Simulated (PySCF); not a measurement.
## Vertical ionisation of several complexes

Computed with PySCF 2.14.0, PBE0, def2-SVP on the ligands and scalar-relativistic core potentials on the metal (def2; Stuttgart 1997 for actinides; CRENBL for Ra), no spin-orbit coupling, vacuum. One electron is taken off at the relaxed geometry; the lower of the one or two spin states computed is given. Charges are Mulliken's.

```tsv
compound	state	point group	M–first ligand (Å)	ionisation energy (eV)	−ε(HOMO) (eV)	state after	change of charge on M (e)	spin on M after (e)
Hf(CH3)4	singlet	C2	2.216	9.04	7.29	doublet	-0.08	0.16
RaF2(MeCN)	singlet	C1	2.314	9.14	6.82	doublet	0.37	0.00
Lu(NC)3	singlet	D3h	2.114	10.60	8.89	doublet	0.22	-0.01
Tl(OH)	singlet	Cs	2.135	8.77	6.53	doublet	0.55	0.22
```

Task: What follows for compound LuCl3(NH3), state singlet, point group C3v, M–first ligand (Å) 2.406?

Result: ionisation energy (eV): 10.32, −ε(HOMO) (eV): 8.34, state after: doublet, change of charge on M (e): 0.15, spin on M after (e): -0.12.

One start shape was tried for each compound. Distances are means of the shortest metal–ligand contacts. Open shells may have lower solutions than those found. Not shown here to be minima: Hf(CH3)4. Ligands: MeCN acetonitrile, NC cyanide bound by N.

Cost: 15 timed runs behind this (inputs of 3 to 17 atoms) needed 0.4 s to 9.7 min of wall time each (median 31 s), on 2 to 4 threads of various Arm Neoverse and Intel Xeon processors. The hosts were shared, so the times are rough.
